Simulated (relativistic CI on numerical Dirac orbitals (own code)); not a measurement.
Electric-dipole transitions in Fl XLI

Method of calculation: Dirac-Coulomb-Breit CI, orbitals from a KLI potential per configuration, model QED, unscaled Slater integrals (own radial code, finite nucleus).

Configurations in the expansion (outside the closed core [Kr] 4d10 4f14): 5s²5p⁶5d⁶, 5s²5p⁶5d⁵5f, 5s²5p⁵5d⁷, 5s²5p⁴5d⁸, 5s²5p⁶5d⁵5g, 5s²5p⁶5d⁵6s, 5s5p⁶5d⁷, 5s²5p⁶5d⁴5f6s, 5s²5p⁶5d⁵6p, 5s²5p⁶5d⁴6s², 5p⁶5d⁸, 5s²5p⁶5d⁵6d, 5s²5p⁶5d⁵7s, 5s5p⁶5d⁵6s², 5s5p⁶5d⁶6s, 5p⁶5d⁷6s. Levels of other configurations are missing.

| λ vac (Å) | Lower | Upper | A (s⁻¹) | E lower (cm⁻¹) | E upper (cm⁻¹) |
| --- | --- | --- | --- | --- | --- |
| 42.180 | 5s²5p⁶5d⁶ ³F4 [1] | 5s²5p⁶5d⁵5f ³D°3 [193] | 5.55e+11 | 0 | 2370804 |
| 42.340 | 5s²5p⁶5d⁶ ³P2 [2] | 5s²5p⁶5d⁵5f ³D°1 [197] | 1.60e+12 | 19372 | 2381177 |
| 42.444 | 5s²5p⁶5d⁶ ³P2 [2] | 5s²5p⁶5d⁵5f ³G°3 [195] | 1.12e+12 | 19372 | 2375430 |
| 42.527 | 5s²5p⁶5d⁶ ³P2 [2] | 5s²5p⁶5d⁵5f ³D°3 [193] | 8.24e+12 | 19372 | 2370804 |
| 42.531 | 5s²5p⁶5d⁶ ³P2 [2] | 5s²5p⁶5d⁵5f ³P°1 [192] | 7.90e+12 | 19372 | 2370620 |
| 42.537 | 5s²5p⁶5d⁶ ³F4 [1] | 5s²5p⁶5d⁵5f ³F°4 [190] | 9.72e+12 | 0 | 2350902 |
| 42.568 | 5s²5p⁶5d⁶ ³P2 [2] | 5s²5p⁶5d⁵5f ³D°2 [191] | 7.95e+12 | 19372 | 2368528 |
| 42.629 | 5s²5p⁶5d⁶ ³F4 [1] | 5s²5p⁶5d⁵5f ³D°3 [186] | 4.99e+12 | 0 | 2345830 |
| 42.629 | 5s²5p⁶5d⁶ ³F4 [1] | 5s²5p⁶5d⁵5f ³G°5 [185] | 9.50e+12 | 0 | 2345807 |
| 42.773 | 5s²5p⁶5d⁶ ³F4 [1] | 5s²5p⁶5d⁵5f ³D°3 [183] | 2.95e+12 | 0 | 2337932 |
| 42.943 | 5s²5p⁶5d⁶ ³P2 [2] | 5s²5p⁶5d⁵5f ³F°2 [188] | 8.95e+11 | 19372 | 2348034 |
| 51.510 | 5s²5p⁶5d⁶ ⁵D3 [4] | 5s²5p⁶5d⁵5f ³F°4 [161] | 3.62e+11 | 327761 | 2269144 |
| 51.604 | 5s²5p⁶5d⁶ ⁵D4 [5] | 5s²5p⁶5d⁵5f ³F°4 [161] | 3.68e+11 | 331303 | 2269144 |
| 51.817 | 5s²5p⁶5d⁶ ³G5 [7] | 5s²5p⁶5d⁵5f ³G°5 [167] | 4.40e+11 | 356636 | 2286500 |
| 51.823 | 5s²5p⁶5d⁶ ³G5 [7] | 5s²5p⁶5d⁵5f ³H°6 [166] | 4.07e+11 | 356636 | 2286292 |
| 51.860 | 5s²5p⁶5d⁶ ⁵D3 [4] | 5s²5p⁵5d⁷ ³F°4 [156] | 3.35e+11 | 327761 | 2256037 |
| 51.910 | 5s²5p⁶5d⁶ ³H6 [8] | 5s²5p⁶5d⁵5f ³G°5 [167] | 4.04e+11 | 360073 | 2286500 |
| 51.915 | 5s²5p⁶5d⁶ ³H6 [8] | 5s²5p⁶5d⁵5f ³H°6 [166] | 4.29e+11 | 360073 | 2286292 |
| 52.278 | 5s²5p⁶5d⁶ ³D3 [10] | 5s²5p⁶5d⁵5f ³F°4 [169] | 5.48e+11 | 377004 | 2289863 |
| 52.437 | 5s²5p⁶5d⁶ ¹G4 [13] | 5s²5p⁶5d⁵5f ³H°5 [180] | 6.20e+11 | 417050 | 2324096 |
| 52.592 | 5s²5p⁶5d⁶ ³H6 [8] | 5s²5p⁶5d⁵5f ³K°7 [160] | 6.59e+11 | 360073 | 2261516 |
| 52.619 | 5s²5p⁶5d⁶ ³H6 [8] | 5s²5p⁵5d⁷ ³G°5 [159] | 5.12e+11 | 360073 | 2260539 |
| 52.647 | 5s²5p⁶5d⁶ ³F4 [1] | 5s²5p⁶5d⁵5f ³G°5 [55] | 5.88e+11 | 0 | 1899460 |
| 52.648 | 5s²5p⁶5d⁶ ³G5 [7] | 5s²5p⁵5d⁷ ³F°4 [156] | 4.25e+11 | 356636 | 2256037 |
| 52.755 | 5s²5p⁶5d⁶ ³G5 [7] | 5s²5p⁶5d⁵5f ³I°6 [153] | 2.96e+11 | 356636 | 2252200 |
| 52.851 | 5s²5p⁶5d⁶ ³H6 [8] | 5s²5p⁶5d⁵5f ³I°6 [153] | 3.11e+11 | 360073 | 2252200 |
| 52.954 | 5s²5p⁶5d⁶ ³P2 [2] | 5s²5p⁶5d⁵5f ³G°3 [57] | 5.24e+11 | 19372 | 1907812 |
| 53.045 | 5s²5p⁶5d⁶ ³P2 [2] | 5s²5p⁶5d⁵5f ³D°2 [56] | 5.25e+11 | 19372 | 1904567 |
| 53.413 | 5s²5p⁶5d⁶ ³F4 [1] | 5s²5p⁶5d⁵5f ³F°4 [52] | 5.03e+11 | 0 | 1872186 |
| 53.853 | 5s²5p⁶5d⁶ ³F4 [1] | 5s²5p⁵5d⁷ ³D°3 [51] | 4.95e+11 | 0 | 1856915 |

Terms are leading LS components. Brackets give the number of a level in order of energy, since labels repeat. The list gives strong lines, with weight on those to low levels, without lines whose two gauges differ by over a factor of 2.5, among the lowest 200 of 2842 levels, so that lines to higher ones, which can be the strongest, are missing. Levels whose partners in the same complex of configurations lie outside the list can be far off, and so can their lines. Rates are taken at the computed energies, electric ones in the length gauge.

At this charge energies of transitions that change n are usually good to better than 1 %, and those within a shell (Δn = 0) to a few per cent. Terms inside the open d or f shell come out 10 to 20 % too wide with unscaled integrals.

LS names give the leading component of a level, which can be under half, so a name can repeat, a term be missing and a line seem to break the LS rules.

The run behind this took 2.7 s of wall time on one thread (processor not recorded).
